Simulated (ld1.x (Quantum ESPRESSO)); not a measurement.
LDA (PZ) ultrasoft dataset for caesium (Cs), fully relativistic all-electron reference.

Cs, ultrasoft, made with ld1.x (Quantum ESPRESSO) 7.5 (LDA (PZ), fully relativistic). Core [Xe], reference 5d0 6s0.5 6p0 (charge +0.5). Waves: 6s (bound): rcut 2.80, rcutus 3.80 bohr; 6s channel at 2.75 Ry: rcut 2.80, rcutus 3.80 bohr; 6p (bound, empty): rcut 3.30, rcutus 3.85 bohr; 6p channel at 0.2 Ry: rcut 3.30, rcutus 3.85 bohr; 5d (bound, empty): rcut 3.25, rcutus 4.30 bohr; 5d channel at 0.65 Ry: rcut 3.25, rcutus 4.30 bohr; 4f channel at 0.25 Ry: rcut 3.85, rcutus 4.95 bohr; 4f channel at 1.75 Ry: rcut 3.85, rcutus 4.95 bohr. Local part: all-electron potential smoothed inside 4.15 bohr (lloc = -2). Core correction: a·sin(br)/r model core inside 3.10 bohr. Augmentation charge: PSQ, radius 2.85 bohr.

Open shells are filled in proportion to 2j + 1 (rel_dist='average').

(1) Does the generator finish with these settings?

Results:

(1) No. ld1.x (Quantum ESPRESSO) 7.5 stopped with "run_pseudo: Errors in PS-KS equation": the pseudo-atom solver did not find the valence states with the expected number of nodes, which is the usual sign of a ghost state. Before that it printed "Warning: n=1, l=0 expected 0 nodes, found 1".

Time and hardware: the run behind this lasted 0.77 s of wall time on one thread (processor not recorded).
